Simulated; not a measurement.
Results of a calculation; reference values are marked as such.
Trend from Tl4+ to U4+: ionisation energy by Delta-SCF between NIST ground configurations, and size. Level of theory: Dirac Kohn-Sham, LDA (Slater exchange, Perdew-Wang correlation), spin-unpolarised, spherical densities, finite nucleus; open shells are shared between the two j in proportion to 2j + 1; Fermi nuclear charge, rms radius of each element as measured or else 0.836 A^(1/3) + 0.57 fm (a radial shooting solver on a logarithmic mesh with Libxc functionals).

\begin{tabular}{lrrrrrrr}
species & configuration & IE (eV) & NIST (eV) & kind & -e(HOMO) (eV) & outermost & <r> outermost (bohr) \\ \hline
Tl4+ & [Xe] 4f14 5d9 & 67.623 & 62.6 & exp. & 58.697 (5d5/2) & 5d5/2 & 1.32 \\
Pb4+ & [Xe] 4f14 5d10 & 70.024 & 68.8 & semi-emp. & 60.806 (5d5/2) & 5d5/2 & 1.28 \\
Bi4+ & [Xe] 4f14 5d10 6s1 & 57.012 & 54.86 & exp. & 51.390 (6s1/2) & 6s1/2 & 1.95 \\
Po4+ & [Hg] & 60.154 & 57 & theory & 54.299 (6s1/2) & 6s1/2 & 1.88 \\
At4+ & [Hg] 6p1 & 47.895 & 50.390 & semi-emp. & 41.218 (6p3/2) & 6p3/2 & 2.22 \\
Rn4+ & [Hg] 6p2 & 50.774 & 53 & theory & 43.671 (6p3/2) & 6p3/2 & 2.14 \\
Fr4+ & [Hg] 6p3 & 53.581 & 50 & theory & 46.055 (6p3/2) & 6p3/2 & 2.06 \\
Ra4+ & [Hg] 6p4 & 56.351 & 53 & theory & 48.391 (6p3/2) & 6p3/2 & 1.99 \\
Ac4+ & [Hg] 6p5 & 59.104 & 55 & theory & 50.695 (6p3/2) & 6p3/2 & 1.92 \\
Th4+ & [Rn] & 61.848 & 58 & theory & 52.974 (6p3/2) & 6p3/2 & 1.86 \\
Pa4+ & [Rn] 5f1 & 45.419 & 44.3 & theory & 37.636 (5f7/2) & 6p3/2 & 1.82 \\
U4+ & [Rn] 5f2 & 47.371 & 46 & theory & 39.370 (5f7/2) & 6p3/2 & 1.79 \\
\end{tabular}

Reference values: NIST Atomic Spectra Database (exp. = measured, semi-emp. = semi-empirical, theory = theoretical value adopted there). Spin polarisation and multiplet splitting are left out, so open shells lie too high by an amount that depends on their filling. Sharing an open shell by 2j + 1 raises it above the true ground level by a part of the spin-orbit splitting, which enters the differences from NIST.

Beside tabulated values, note that spin-unpolarised runs miss the spin-polarisation part of the exchange energy of open shells.

Run times: 24 timed runs behind this took 0.19 to 0.24 s of wall time each (median 0.21 s), on one thread (processor not recorded).
